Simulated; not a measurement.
Results at the PBE0-D4/def2-TZVP geometry: HOMO energy (PBE0/def2-TZVPP) -7.78 eV; size of the dipole moment (ωB97M-V/def2-TZVPP) 2.38 D; LUMO energy (PBE/def2-TZVPP) -1.82 eV.

Each molecule was computed in one conformer, which needn't be the lowest.

Task: Which molecule gave them?
A. `CN([SiH3])B[SiH3]`
B. `C[SiH]([SiH3])BN`
C. `B[SiH2][SiH](C)N`
D. `CB(N)[SiH2][SiH3]`

Result: A. The others give `CB(N)[SiH2][SiH3]`: -7.47, 2.53, -1.28; `C[SiH]([SiH3])BN`: -7.31, 2.30, -1.59; `B[SiH2][SiH](C)N`: -6.77, 1.03, -3.12.

Wall times of runs on species here: PBE0-D4/def2-TZVP relaxation (4 runs), 13 to 27 s each. They ran on 4 threads of AMD EPYC 9R45 or Arm Neoverse V2. Shared hosts; development build.
